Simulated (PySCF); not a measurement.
**At⁵⁸⁺ (astatine, charge +58): UHF calculation**

Configuration: [Ar] 3d9, 2D determinant. All numbers are calculated (PySCF 2.14, the non-relativistic Hamiltonian (point nucleus), in an uncontracted even-tempered set (16 s from 15 bohr⁻², ratio 2.5; 10 p from 20 bohr⁻², ratio 2.5; 7 d from 20 bohr⁻², ratio 2.5; 4 f from 82 bohr⁻², ratio 2.7; 3 g from 120 bohr⁻², ratio 2.7)).

```json
{"Total energy": "-18433.362611 hartree", "One-electron energy": "-21083.8429 hartree", "Hartree (Coulomb) energy": "2900.9830 hartree", "Exchange energy": "-250.5027 hartree", "Kinetic energy": "18436.41792 hartree", "⟨S²⟩": "0.7500", "⟨L²⟩": "6.000", "Sum of ⟨r⟩": "3.301 bohr", "Sum of ⟨r²⟩": "0.5547 bohr²", "Traceless quadrupole moment −½Σ⟨3z² − r²⟩ along its main axis": "-0.00724 e·bohr²", "Density at the nucleus (Gaussians lack the cusp)": "434000 bohr⁻³", "Spin density at the nucleus": "-2.44 bohr⁻³"}
```

| shell | electrons | mean orbital energy (hartree) | spread (hartree) | rms radius, mean of both spins (bohr) |
| --- | --- | --- | --- | --- |
| 1s α | 1 | -3281.93770 | 0 | 0.0206 |
| 1s β | 1 | -3281.92717 | 0 | 0.0206 |
| 2s α | 1 | -668.21935 | 0 | 0.0806 |
| 2s β | 1 | -667.77183 | 0 | 0.0806 |
| 2p α | 3 | -648.97522 | 0.40565 | 0.0692 |
| 2p β | 3 | -648.55701 | 0.10034 | 0.0692 |
| 3s α | 1 | -250.92091 | 0 | 0.194 |
| 3s β | 1 | -250.52922 | 0 | 0.194 |
| 3p α | 3 | -242.11195 | 0.44989 | 0.185 |
| 3p β | 3 | -241.58637 | 0.17233 | 0.185 |
| 3d α | 5 | -226.59549 | 0.65376 | 0.160 |
| 3d β | 4 | -226.22675 | 0.49160 | 0.160 |

A non-relativistic calculation at this Z misses sizeable relativistic shifts. Spin-orbit coupling, absent here, splits the open shell strongly.

Spin-orbit constants ζ (cm⁻¹) from the X2C one-electron operator on these orbitals (non-relativistic here): bare nucleus, nucleus screened by l(l+1)(2l+1)/3 electrons, and screened by the Breit-Pauli mean field of the electrons.

```tsv
shell	bare	screened nucleus	mean field
2p	8602000	8399000	8296000
3p	1961000	1915000	1889000
3d	439300	387600	382900
```

To first order the Landé constant is A = -382900 cm⁻¹, so the lowest level has J = 5/2 and lies 47.5 eV below the centre of the term. First order in ζ underestimates the shift of the j = l − 1/2 level at high Z.

Timing: the PySCF run behind this needed 16 s of wall time on one thread of Arm Neoverse N1. The host was shared with other jobs, which can slow a run. Work shared with other runs, such as the integrals, isn't counted.
